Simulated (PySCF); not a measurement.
Method: PBE/[Th Stuttgart RSC 1997 with ECP60, S def2-SVP, F def2-SVP], scalar-relativistic core potentials, density fitting, no spin–orbit coupling, PySCF. Open shells, if any, are unrestricted.

Question: What shape and geometry does isolated singlet ThSF2 take (every ligand bound to Th)?

Answer: Formally Th is in oxidation state +4, with 0 electrons left for the f, d and s shells; the Mulliken f population is 0.90. The lowest minimum found is a singlet of Cs symmetry with Th–F 2.098 Å (×2), Th–S 2.424 Å; F–Th–F 104.0°, F–Th–S 107.8° (×2). Its harmonic wavenumbers are 101 (a'), 117 (a''), 124 (a'), 438 (a'), 542 (a''), 569 (a') cm⁻¹ and its dipole moment is 6.56 D.

This need not be the most stable arrangement of these atoms. No spin–orbit coupling is included, which matters more the heavier the element.

Timing: the PySCF run behind this (4 atoms in its input) took 83 s of wall time on 4 threads of Intel Xeon 6975P-C (Granite Rapids). The host was shared, so the time is rough.
